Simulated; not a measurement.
Results of a calculation; reference values are marked as such.
The niobium ion Nb13+, configuration [Ne] 3s2 3p(1/2: 2, 3/2: 3) 3d10 4s1 (not the ground configuration). Level of theory: Dirac Kohn-Sham, BLYP, spin-unpolarised, spherical densities, finite nucleus; Fermi nuclear charge, rms radius 4.324 fm (a radial shooting solver on a logarithmic mesh with Libxc functionals).

Normalised radial functions P(r) = r R(r) (large component), r in bohr:

| r | 3p3/2 |
|---|---|
| 0.002015 | 0.0034 |
| 0.002582 | 0.0055 |
| 0.003309 | 0.0088 |
| 0.00424 | 0.0141 |
| 0.005434 | 0.0224 |
| 0.006963 | 0.0355 |
| 0.008923 | 0.0556 |
| 0.01143 | 0.0863 |
| 0.01465 | 0.1318 |
| 0.01893 | 0.2002 |
| 0.02426 | 0.2928 |
| 0.03108 | 0.4148 |
| 0.03983 | 0.5636 |
| 0.05104 | 0.7244 |
| 0.06541 | 0.8628 |
| 0.08382 | 0.9204 |
| 0.1074 | 0.8207 |
| 0.1376 | 0.4967 |
| 0.1764 | -0.0597 |
| 0.226 | -0.7477 |
| 0.2896 | -1.3554 |
| 0.3712 | -1.6469 |
| 0.4756 | -1.5148 |
| 0.6095 | -1.0700 |
| 0.781 | -0.5659 |
| 1.001 | -0.2121 |
| 1.283 | -0.0518 |
| 1.644 | -0.0074 |
| 2.106 | -0.0005 |
| 2.699 | 0.0000 |

3p3/2: eigenvalue -622.94 eV, 1 radial node at r = 0.172 bohr, <r> = 0.439 bohr, 90 % of the charge inside 0.661 bohr.

Time and hardware: the calculation behind this needed 0.11 s of wall time on one thread (processor not recorded).
